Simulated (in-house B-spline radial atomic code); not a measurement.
## RPA and G0W0 on HSE06: Hs⁸⁺

Configuration [Rn] 5f14, mean-field start HSE06. Computed with an all-electron radial atomic-structure program (B-spline basis): all electrons, scalar-relativistic (spin-free one-electron X2C), finite nucleus, each spin shell either full or empty, empty states to l = 9 with an (l + 1/2)⁻⁴ tail; G0W0 by contour deformation at full frequency.

Without the two-electron picture change, the correlation of inner shells comes somewhat too large for so heavy an element.

Command:
```bash
python run_gw.py task.json out
```
Settings (radii: box in bohr, nucleus in fm):
```
Z                        108
electrons                100
configuration            [Rn] 5f14
hamiltonian              x2c
method                   hse06
lmax                     9
rms_radius               5.96664
spin_polarised           False
box_radius               7.7
intervals                65
```

Cost of the run: 6 s on 1 thread of Arm Neoverse V1 (shared host).

Energies (hartree):

```
                                     term         value
                         mean-field total  -42599.81916
Hartree-Fock functional on these orbitals  -42587.64738
                      direct second order       -11.047
                    second-order exchange        2.6595
                         SOSEX correction        2.5291
```

What is the RPA correlation energy, and what remains with SOSEX?

RPA gives -9.8307 hartree (-2.68 eV per electron); RPA + SOSEX gives -7.3016, and the second-order doubles -8.3875 hartree (no singles). RPA lacks exchange-type terms and so overcorrelates at short range.

Quasi-particle levels (eV):

| level | occupied | mean field | Σx - vxc | Σc | QP weight | G0W0 |
| --- | --- | --- | --- | --- | --- | --- |
| 5f | yes | -150.71 | -10.28 | ? | ? | ? |
| 6p | yes | -151.19 | -7.17 | -1.10 | 0.973 | -159.46 |
| 6d | no | -95.75 | 6.85 | -1.87 | 0.981 | -90.77 |

G0W0 = mean field + (Σx - vxc) + Σc, with Σc (partial-wave tail included) taken at the quasi-particle energy. Only the outer levels were computed. Levels of low weight are left out.

Where does G0W0 put 5f?

At -159.99 eV, with Σc = 1.00 eV and a quasi-particle weight of 0.962. The tabulated removal energy is 159.9 ± 2.2 eV (NIST, tabulated theory); the calculation leaves out spin-orbit coupling, Breit and QED terms, and what these don't explain is the method's own error.
